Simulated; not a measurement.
Values are calculated unless marked as measured or tabulated.
Species: Lr. Configuration: [Rn] 5f13.5 6d0.5 7s2 7p1 (fractional occupations, a model configuration).

Level of theory: scalar-relativistic Kohn-Sham, PBE, spin-polarised, spherical densities, point nucleus; open shells are filled with parallel spins first (spin-orbit coupling, left out, can overturn this in heavy ions) (a radial shooting solver on a logarithmic mesh with Libxc functionals).

Energy parts (eV):
total: -1021760.23
kinetic: 1280337.19
electron-nucleus: -2659059.27
Hartree: 372812.06
exchange-correlation: -15850.20

Orbitals (lengths in bohr, moments of r in powers of bohr; r(90%) holds 90 % of the orbital's charge):
| orbital | occ. | eigenvalue (eV) | <r^2> | r(90%) | <1/r> | <r> |
|---|---|---|---|---|---|---|
| 1s up | 1 | -154356.6 | 0.0001855 | 0.0214 | 154.8 | 0.01138 |
| 1s down | 1 | -154356.6 | 0.0001855 | 0.0214 | 154.8 | 0.01138 |
| 2s up | 1 | -30205.76 | 0.002731 | 0.0751 | 36.47 | 0.04776 |
| 2s down | 1 | -30205.75 | 0.002731 | 0.0751 | 36.47 | 0.04776 |
| 2p up | 3 | -23832.48 | 0.002641 | 0.0761 | 27.99 | 0.04634 |
| 2p down | 3 | -23832.47 | 0.002641 | 0.0761 | 27.99 | 0.04634 |
| 3s up | 1 | -7893.286 | 0.01760 | 0.182 | 13.22 | 0.1238 |
| 3s down | 1 | -7893.200 | 0.01760 | 0.182 | 13.22 | 0.1238 |
| 3p up | 3 | -6170.817 | 0.02000 | 0.196 | 10.90 | 0.1312 |
| 3p down | 3 | -6170.724 | 0.02000 | 0.196 | 10.90 | 0.1312 |
| 3d up | 5 | -4952.649 | 0.01686 | 0.186 | 9.951 | 0.1202 |
| 3d down | 5 | -4952.572 | 0.01686 | 0.186 | 9.951 | 0.1202 |
| 4s up | 1 | -2141.925 | 0.07942 | 0.379 | 5.788 | 0.2653 |
| 4s down | 1 | -2141.865 | 0.07942 | 0.379 | 5.788 | 0.2653 |
| 4p up | 3 | -1583.296 | 0.09657 | 0.420 | 4.888 | 0.2917 |
| 4p down | 3 | -1583.247 | 0.09657 | 0.420 | 4.888 | 0.2917 |
| 4d up | 5 | -1118.958 | 0.1042 | 0.444 | 4.401 | 0.3012 |
| 4d down | 5 | -1118.902 | 0.1042 | 0.444 | 4.401 | 0.3012 |
| 4f up | 7 | -658.5932 | 0.09722 | 0.443 | 4.060 | 0.2897 |
| 4f down | 7 | -658.5073 | 0.09722 | 0.443 | 4.060 | 0.2897 |
| 5s up | 1 | -505.6977 | 0.3191 | 0.752 | 2.695 | 0.5343 |
| 5s down | 1 | -505.4456 | 0.3190 | 0.752 | 2.695 | 0.5342 |
| 5p up | 3 | -325.2570 | 0.4179 | 0.866 | 2.260 | 0.6102 |
| 5p down | 3 | -324.9473 | 0.4178 | 0.866 | 2.260 | 0.6101 |
| 5d up | 5 | -163.8586 | 0.5582 | 1.02 | 1.905 | 0.7013 |
| 5d down | 5 | -163.5134 | 0.5581 | 1.02 | 1.905 | 0.7012 |
| 6s up | 1 | -76.0495 | 1.514 | 1.65 | 1.147 | 1.164 |
| 6s down | 1 | -75.6850 | 1.514 | 1.65 | 1.147 | 1.164 |
| 6p up | 3 | -34.1241 | 2.496 | 2.15 | 0.8700 | 1.488 |
| 6p down | 3 | -33.7501 | 2.492 | 2.15 | 0.8705 | 1.487 |
| 5f up | 7 | -17.0852 | 1.153 | 1.54 | 1.361 | 0.9755 |
| 5f down | 6.5 | -16.7118 | 1.151 | 1.54 | 1.361 | 0.9750 |
| 7s up | 1 | -7.1763 | 12.02 | 4.78 | 0.3837 | 3.261 |
| 7s down | 1 | -6.5275 | 11.87 | 4.76 | 0.3874 | 3.239 |
| 6d up | 0.5 | -3.7630 | 9.032 | 4.39 | 0.4774 | 2.732 |
| 6d down | 0 | -3.2223 | 8.740 | 4.31 | 0.4845 | 2.688 |
| 7p up | 1 | -2.2255 | 28.37 | 7.46 | 0.2488 | 4.973 |
| 7p down | 0 | -1.5236 | 29.17 | 7.56 | 0.2461 | 5.037 |

The highest occupied level is 7p up at -2.226 eV. The configuration is held as typed, so some empty levels lie below it. Spin moment in Bohr magnetons: 2. The density falls to 0.001 e/bohr^3 at r = 5.28 bohr.

The calculation behind this took 0.83 s (wall time) on one thread (processor not recorded).
